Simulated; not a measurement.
Ideal-gas functions of BrNO, SMILES `O=NBr` at 400 K and 1 bar, from a frequency run at PBE0-D4/def2-TZVP.

Molar mass 109.91 g/mol, point group Cs (symmetry number 1), electronic degeneracy 1, moments of inertia 5.737, 132.626, 138.364 u Å². Harmonic wavenumbers (cm⁻¹, unscaled): 287, 585, 1947.

Use S(trans) = R[1.5 ln M + 2.5 ln T − 1.1517]; rotational temperatures θ = 24.2544 K / I; S(rot) = R[ln(√π/σ · √(T³/θAθBθC)) + 1.5]; for each mode x = 1.438777 ν̃/T, S = R[x/(eˣ − 1) − ln(1 − e⁻ˣ)] and H = RT x/(eˣ − 1); 1 cm⁻¹ = 0.0119627 kJ/mol; R = 8.31446 J/(mol·K).

Q: By hand: the entropy, in J/(mol·K).

A: Translation 173.6. Rotation: θ = 4.2277, 0.1829, 0.1753 K, giving 100.3. Vibration, mode by mode: 8.41, 3.51, 0.06, in all 12.0. Electronic 0.0. Sum 285.9 J/(mol·K).

Q: By hand: H − E and G − E in kJ/mol, counted from the electronic energy.

A: Zero-point energy ½ × 2819 × 0.0119627 = 16.9; thermal vibration 2.9; translation, rotation and pV give 4 RT = 13.3. H − E = 33.1 kJ/mol, and G − E = 33.1 − 400 × 285.9/1000 = -81.3 kJ/mol.

Vibration gives 4 % of the entropy.

Wall-clock times of runs on this molecule (3 atoms): PBE0-D4/def2-TZVP relaxation, 4.7 s; PBE0-D4/def2-TZVP vibrational analysis, 7.5 s. They ran on 4 threads of Arm Neoverse V1. The hosts were shared, and the program was a development build.
